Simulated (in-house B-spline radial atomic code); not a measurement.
Successive ionisation energies of protactinium; each step leads to the configuration of the next row (after the last: [Xe] 4f14 5d10 6s2 6p2). NIST's values go from ground level to ground level; the uncertainty of those that are theory runs from under 0.1 % in few-electron ions to several per cent in heavy many-electron ones. Computed with a B-spline radial code for spherical atoms: non-relativistic Hartree-Fock, average of the configuration, point nuclei.

Some pairs differ by more than the removed electron.

This level leaves out relativity, spin-orbit splitting included, which matters for heavy ions.

```csv
ion,configuration,ionisation energy (eV),tabulated value (eV),tabulated kind,computed minus tabulated (eV),highest orbital,largest mean radius (bohr)
Pa,[Rn] 5f2 6d1 7s2,6.31,5.89,semi-empirical,0.42,7s,5.1054
Pa+,[Rn] 5f2 7s2,7.33,11.9,semi-empirical,-4.57,7s,4.3992
Pa2+,[Rn] 5f2 6d1,18.06,18.6,semi-empirical,-0.54,6d,2.7277
Pa3+,[Rn] 5f2,34.83,30.9,semi-empirical,3.93,5f,1.9079
Pa4+,[Rn] 5f1,?,?,tabulated theory,?,?,?
Pa5+,[Xe] 4f14 5d10 6s2 6p6,?,?,tabulated theory,?,?,?
Pa6+,[Xe] 4f14 5d10 6s2 6p5,86.07,85.1,tabulated theory,0.97,6p,1.7435
Pa7+,[Xe] 4f14 5d10 6s2 6p4,98.92,98.9,tabulated theory,0.02,6p,1.7113
Pa8+,[Xe] 4f14 5d10 6s2 6p3,112.13,111,tabulated theory,1.13,6p,1.6813
```

Q: Fill in the row of Pa4+.

A: ionisation energy (eV): 50.34; tabulated value (eV): 44.3; computed minus tabulated (eV): 6.04; highest orbital: 5f; largest mean radius (bohr): 1.84.

Q: Fill in the row of Pa5+.

A: ionisation energy (eV): 73.60; tabulated value (eV): 72; computed minus tabulated (eV): 1.60; highest orbital: 6p; largest mean radius (bohr): 1.7791.

Q: Where is the largest jump?

A: From Pa+ to Pa2+, by a factor of 2.46 (7.3263 to 18.058 eV); the highest orbital goes from 7s to 6d.

Q: How far is this level of theory from the measured and semi-empirical values?

A: Over those 4 rows the differences run from -4.57 to +3.93 eV (mean absolute value 2.4 eV). The calculation leaves out relativity, correlation and, in open shells, the multiplet splittings that an average leaves out.

Time and hardware: 10 timed runs behind this needed 0.09 to 0.17 s of wall time each (median 0.14 s), on one thread (processor not recorded).
